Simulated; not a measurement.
Q: Po13+, configuration [Kr] 4d10 4f14 5s2 5p5 5d4 (not the ground configuration). Calculated with a radial shooting solver on a logarithmic mesh with Libxc functionals: scalar-relativistic Kohn-Sham, LDA (Slater exchange, Perdew-Wang correlation), spin-polarised, spherical densities, finite nucleus; open shells are filled with parallel spins first (spin-orbit coupling, left out, can overturn this in heavy ions); Fermi nuclear charge, rms radius 5.5628 fm. Some entries of the table are withheld. Estimate them.

| orbital | occ. | eigenvalue (eV) | <r^2> (bohr^2) |
|---|---|---|---|
| 1s up | 1 | -93387.94 | 0.0003360 |
| 1s down | 1 | -93387.69 | 0.0003360 |
| 2s up | 1 | -17061.37 | 0.005080 |
| 2s down | 1 | -17060.55 | 0.005080 |
| 2p up | 3 | -14602.67 | 0.004360 |
| 2p down | 3 | -14601.90 | 0.004360 |
| 3s up | 1 | -4324.949 | 0.03262 |
| 3s down | 1 | -4324.427 | 0.03262 |
| 3p up | 3 | -3624.573 | 0.03396 |
| 3p down | 3 | -3624.017 | 0.03396 |
| 3d up | 5 | -2929.569 | 0.02813 |
| 3d down | 5 | -2928.869 | 0.02813 |
| 4s up | 1 | -1189.618 | 0.1544 |
| 4s down | 1 | -1188.660 | 0.1543 |
| 4p up | 3 | -959.6042 | 0.1771 |
| 4p down | 3 | -958.6092 | 0.1769 |
| 4d up | 5 | -699.6244 | 0.1966 |
| 4d down | 5 | -698.4597 | 0.1961 |
| 4f up | 7 | -413.8087 | 0.2129 |
| 4f down | 7 | -412.4386 | 0.2111 |
| 5s up | 1 | -402.5165 | 0.6821 |
| 5s down | 1 | -397.4795 | 0.6777 |
| 5p up | 3 | (1) | 0.8363 |
| 5p down | 2 | (2) | 0.8334 |
| 5d up | 4 | -248.6804 | (3) |
| 5d down | 0 | -242.9309 | (4) |

A: 
(1) 5p up eigenvalue (eV): -331.9886
(2) 5p down eigenvalue (eV): -326.4205
(3) 5d up <r^2> (bohr^2): 1.105
(4) 5d down <r^2> (bohr^2): 1.110

Run time: the run behind this took 0.34 s of wall time on one thread (processor not recorded).
